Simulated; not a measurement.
Results of a calculation; reference values are marked as such.
Ce II, configuration [Kr] 4d10 4f1 5s2 5p5.75 5d2 6p0.25 (fractional occupations, a model configuration). Level of theory: scalar-relativistic Kohn-Sham, exchange-only r2SCAN, spin-unpolarised, spherical densities, finite nucleus; meta-GGA in the generalised Kohn-Sham scheme; Fermi nuclear charge, rms radius 4.8771 fm (a radial shooting solver on a logarithmic mesh with Libxc functionals).

Local quantities along the radius. ELF = 1/(1 + alpha^2) is the electron localisation function; alpha = (tau - tau_W)/tau_unif compares the Pauli kinetic energy density with that of the uniform gas. tau is taken from the large components.

```
   r/bohr * ELF (the largest magnitude, 0.999, reaches the edge; | marks zero)
  0.00261 |                                                      *
 0.003062 |                                                      *
 0.003565 |                                                      *
 0.004184 |                                                      *
  0.00491 |                                                      *
 0.005715 |                                                      *
 0.006707 |                                                      *
 0.007871 |                                                      *
 0.009163 |                                                      *
  0.01075 |                                                     *
  0.01262 |                                                     *
  0.01481 |                                                    *
  0.01724 |                                                 *
  0.02023 |                                            *
  0.02374 |                                   *
  0.02764 |                         *
  0.03243 |                  *
  0.03806 |                 *
  0.04431 |                     *
    0.052 |                            *
  0.06102 |                                    *
  0.07161 |                                        *
  0.08336 |                                       *
  0.09783 |                                 *
   0.1148 |                       *
   0.1336 |                 *
   0.1568 |                    *
    0.184 |                              *
   0.2143 |                                      *
   0.2514 |                                         *
   0.2951 |                                   *
   0.3463 |                   *
   0.4031 |          *
    0.473 |                  *
   0.5551 |                                   *
   0.6462 |                                         *
   0.7584 |                                      *
     0.89 |                          *
    1.036 |              *
    1.216 |               *
    1.427 |                            *
    1.674 |                                      *
    1.949 |                                     *
    2.287 |                             *
    2.684 |               *
    3.125 |     *
    3.667 |  *
    4.303 | *
     5.01 |*
    5.879 |*
    6.899 |*
    8.096 *
    9.426 *
    11.06 *
    12.98 *
```

On this mesh the ELF has minima near r = 0.038, 0.13, 0.40, 1.0 bohr, which separate the shells, and maxima near 0.072 (0.74), 0.25 (0.76), 0.65 (0.76), 1.7 (0.70).

Self-consistent cycle (total energy in hartree, residual of the potential): 1: -8856.552447, 3e+00; 2: -8856.984345, 2e+00; 3: -8857.420669, 4e-01; 4: -8857.486577, 2e-02; 5: -8857.487843, 1e-02; 6: -8857.488008, 1e-03; 7: -8857.487996, 7e-04; 8: -8857.487993, 2e-05; 9: -8857.487993, 5e-06.

The calculation behind this took 0.15 s of wall time on one thread (processor not recorded).
